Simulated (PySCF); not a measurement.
Isomers of C6H7NO2, mass 125.048 u with the commonest isotopes. Theory: PBE0/def2-SVPD in PySCF (dipole) on a GFN2-xTB geometry, gas phase. One conformer each, none proved a minimum here; rigid rotors.

Question: Order these by out-of-plane moment Σ m c² = (Ia + Ib − Ic)/2, smallest first.
A. `[NH2:1][C:2](=[O:3])[C@@:4]12[CH2:5][C@@H:6]1[C@@H:7]2[CH:8]=[O:9]` with H–N1–C2–O3 4° and 172°, N1–C2–C4–C5 173°, C6–C7–C8–O9 155°
B. `[CH3:1][NH:2][c:3]1[cH:4][o:5][cH:6][cH:7][c:8]1=[O:9]` with C1–N2–C3–C4 15°
C. `[CH3:1][C:2](=[O:3])[CH2:4][C:5](=[O:6])[CH2:7][C:8]#[N:9]` with C1–C2–C4–C5 -114°, C2–C4–C5–O6 99°, C4–C5–C7–C8 -66°
D. `[N:1]#[C:2][C@H:3]1[CH2:4][CH2:5][CH2:6][O:7][C:8]1=[O:9]` with C2–C3–C4–C5 92°, C3–C4–C5–C6 -24°, C4–C5–C6–O7 64°, C5–C6–O7–C8 -49°
E. `[CH3:1][CH2:2][C@@H:3]1[O:4][C:5](=[O:6])[C@@H:7]1[C:8]#[N:9]` with C1–C2–C3–O4 180°

Answer: B (2.04 u·Å²), E (25.73 u·Å²), A (27.44 u·Å²), C (49.09 u·Å²), D (79.38 u·Å²).

Question: Order these by rotational constant C, largest first.
A. `[CH3:1][NH:2][c:3]1[cH:4][o:5][cH:6][cH:7][c:8]1=[O:9]` with C1–N2–C3–C4 15°
B. `[NH2:1][C:2](=[O:3])[C@@:4]12[CH2:5][C@@H:6]1[C@@H:7]2[CH:8]=[O:9]` with H–N1–C2–O3 4° and 172°, N1–C2–C4–C5 173°, C6–C7–C8–O9 155°
C. `[CH3:1][CH2:2][C@@H:3]1[O:4][C:5](=[O:6])[C@@H:7]1[C:8]#[N:9]` with C1–C2–C3–O4 180°
D. `[N:1]#[C:2][C@H:3]1[CH2:4][CH2:5][CH2:6][O:7][C:8]1=[O:9]` with C2–C3–C4–C5 92°, C3–C4–C5–C6 -24°, C4–C5–C6–O7 64°, C5–C6–O7–C8 -49°

Answer: D (1362 MHz), C (1008 MHz), A (981.7 MHz), B (912.5 MHz).

Question: Order these by dipole moment, smallest first.
A. `[CH3:1][C:2](=[O:3])[CH2:4][C:5](=[O:6])[CH2:7][C:8]#[N:9]` with C1–C2–C4–C5 -114°, C2–C4–C5–O6 99°, C4–C5–C7–C8 -66°
B. `[NH2:1][C:2](=[O:3])[C@@:4]12[CH2:5][C@@H:6]1[C@@H:7]2[CH:8]=[O:9]` with H–N1–C2–O3 4° and 172°, N1–C2–C4–C5 173°, C6–C7–C8–O9 155°
C. `[N:1]#[C:2][C@H:3]1[CH2:4][CH2:5][CH2:6][O:7][C:8]1=[O:9]` with C2–C3–C4–C5 92°, C3–C4–C5–C6 -24°, C4–C5–C6–O7 64°, C5–C6–O7–C8 -49°
D. `[CH3:1][CH2:2][C@@H:3]1[O:4][C:5](=[O:6])[C@@H:7]1[C:8]#[N:9]` with C1–C2–C3–O4 180°
E. `[CH3:1][NH:2][c:3]1[cH:4][o:5][cH:6][cH:7][c:8]1=[O:9]` with C1–N2–C3–C4 15°

Answer: B (1.15 D), E (3.17 D), A (3.78 D), D (4.94 D), C (5.36 D).

```tsv
SMILES	point group	Ia (u·Å²)	Ib (u·Å²)	Ic (u·Å²)	κ	μa (D)	μb (D)	μc (D)
NC(=O)[C@@]12C[C@@H]1[C@@H]2C=O	C1	168.18	440.56	553.86	-0.78	0.18	0.03	1.14
N#C[C@H]1CCCOC1=O	C1	252.93	276.94	371.10	0.46	2.29	4.41	2.00
CC(=O)CC(=O)CC#N	C1	183.57	476.34	561.73	-0.83	3.74	0.55	0.17
CC[C@@H]1OC(=O)[C@@H]1C#N	C1	211.20	341.85	501.60	-0.32	3.06	2.88	2.60
CNc1coccc1=O	C1	187.96	330.91	514.78	-0.36	0.28	3.14	0.30
```

Run times: 5 timed runs behind this (TDDFT PBE0/def2-SVPD; inputs of 16 atoms) took 46 to 86 s of wall time each (median 52 s), on one thread of various Arm Neoverse and Intel Xeon processors. The hosts were shared with other jobs, which can slow a run.
